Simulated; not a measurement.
`[SiH3][C]1=[CH][GeH2]1` + `CN[SiH3]` → `CN([SiH3])[SiH3]` + `[CH]1=[CH][GeH2]1`  (ligand exchange at the Si–C bond)

Program: an electronic-structure code. Geometries: PBE0-D4/def2-TZVP. ΔE: electronic, gas phase. CCSD(T)/CBS adds triple-zeta CCSD(T) − MP2 to the extrapolated MP2 energy (def2 sets, frozen cores). DFT in def2-TZVPP. B3LYP here is the variant with VWN-RPA as its local correlation; programs differ in this. For Ge outer-core shells are correlated without core-valence functions, which leaves a few kJ/mol of doubt a bond. Scalar relativity is left out up to krypton.

Task: Is it downhill or uphill in electronic energy at CCSD(T)/CBS, and by how much? (An estimate is asked.)

Result: Computed: Downhill: ΔE = -30.0 kJ/mol.

Task: What do these levels give: r2SCAN-D4, PBE0-D4, B3LYP-D4, ωB97X-V, PBE, PBE0, HF/def2-TZVPP, MP2/def2-TZVPP, CCSD/def2-TZVPP, HF/def2-QZVPP, MP2/def2-QZVPP, HF/CBS(def2)? (An estimate is asked.)

Result: The calculation gave: r2SCAN-D4 -26.7, PBE0-D4 -25.4, B3LYP-D4 -28.1, ωB97X-V -31.2, PBE -19.2, PBE0 -22.8, HF/def2-TZVPP -30.8, MP2/def2-TZVPP -31.0, CCSD/def2-TZVPP -31.8, HF/def2-QZVPP -31.6, MP2/def2-QZVPP -30.5, HF/CBS(def2) -31.7 kJ/mol.

Largest T1 diagnostic among the species: 0.013.

From PBE to PBE0 (25 % exact exchange), in def2-TZVPP and without D4, ΔE moves by −3.7 kJ/mol. The D4 term adds −4.9 kJ/mol with B3LYP and −2.5 kJ/mol with PBE0; it sums over pairs of atoms, weighted by their polarisabilities, and B3LYP, whose exchange is more repulsive, gets the larger term.

Wall-clock times of runs on species here (7 to 13 atoms): PBE0-D4/def2-TZVPP single point (4 runs), 2.2 to 5.5 s each; B3LYP-D4/def2-TZVPP single point (4 runs), 2.8 to 8 s each; MP2/def2-QZVPP single point (4 runs), 15 to 35 s each; PBE0-D4/def2-TZVP vibrational analysis (3 runs), 72 s to 2.8 min each. They ran on 2 to 4 threads of various Arm Neoverse and Intel Xeon processors (where recorded). Some hosts were shared, so the times are rough. The program was a development build.
